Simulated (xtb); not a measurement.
Species: CHNS, SMILES `N=C=S` (charge 0, multiplicity 1).

Task: Give a relaxed geometry from GFN2-xTB run with xtb 6.7.1.

Result: This is not unique; one that fits is the end point of this relaxation (other conformers can exist; outside a Z-matrix the atoms follow the SMILES, hydrogens last).
Z-matrix (Å, degrees):
```
C
N 1 1.1963
H 2 0.9960 1 137.32
S 1 1.5497 2 169.64 3 179.61
```
